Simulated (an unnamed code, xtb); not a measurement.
# Ranking isomers of C3H10NPSi

10 gas-phase structures of C3H10NPSi, from a drawn sample of its isomers (lower ones may exist). Each was relaxed with GFN2-xTB; where two conformers were screened, the lower at r2SCAN-D4/def2-SVP is listed:

A. `C=CC[Si@H](N)P`, a singlet
B. `C=C[Si@H](P)NC`, a singlet
C. `C=CN(C)[SiH2]P`, a singlet
D. `P[SiH2]NC1CC1`, a singlet
E. `C=C(C)[Si@H](N)P`, a singlet
F. `CP1(=N[SiH3])CC1`, a singlet
G. `CC(C)=N[SiH2]P`, a singlet
H. `C=CCN[SiH2]P`, a singlet
I. `C[Si@]1(P)CCN1`, a singlet
J. `[H]/P=C(\[SiH3])N(C)C`, a singlet

Question: Make a reasoned guess at their ranking by r2SCAN-D4/def2-SVP single-point energy.

Answer: Calculated order at r2SCAN-D4/def2-SVP: I (0.0), E (20.8), A (25.9), G (41.1), B (67.5), C (79.6), D (91.9), H (92.0), F (134.9), J (149.9) kJ/mol. Less than 1 kcal/mol parts D and H, so the order within that pair means little.

Energies above the lowest of each column, in kJ/mol; the last columns are at PBE0-D3(BJ)/def2-SVP geometries and were run for some of them only (a dash: not run or not comparable):

| structure | GFN2-xTB | HF/STO-3G | r2SCAN-D4/def2-SVP | PBE0-D3(BJ)/def2-SVP | CCSD(T)/def2-SVP + ΔMP2/def2-TZVPP |
| --- | --- | --- | --- | --- | --- |
| I | 74.4 | 0.0 | 0.0 | 0.0 | 0.0 |
| E | 96.8 | 120.5 | 20.8 | 29.2 | 6.6 |
| A | 96.8 | 129.3 | 25.9 | 34.3 | 9.1 |
| G | 0.0 | 108.4 | 41.1 | 48.5 | 41.6 |
| B | 112.3 | 143.3 | 67.5 | 76.4 | – |
| C | 30.8 | 156.1 | 79.6 | 83.6 | – |
| D | 40.0 | 142.5 | 91.9 | – | – |
| H | 76.1 | 174.4 | 92.0 | – | – |
| F | 100.5 | 471.0 | 134.9 | – | – |
| J | 111.8 | 265.0 | 149.9 | – | – |

CCSD(T)/def2-SVP + ΔMP2/def2-TZVPP puts I lowest of those it was run on; GFN2-xTB picks G. Flexible structures stand in one conformer each, not always the lowest. Frequencies (GFN2-xTB) were run for A, E, G, I alone. The ΔMP2 step shifts differences by up to 23.4 kJ/mol, which makes them less sure. ΔMP2 is the change of the MP2 energy from the smaller to the larger basis.

Over these structures GFN2-xTB departs from r2SCAN-D4/def2-SVP by 50.4 kJ/mol on average once a common shift is removed. The r2SCAN-D4/def2-SVP energy: about 1.6 s on a shared host (unnamed code).

Hardware for the timed runs behind this: 4 threads of Arm Neoverse V2. The machines were shared with other jobs. The unnamed code was a development build.
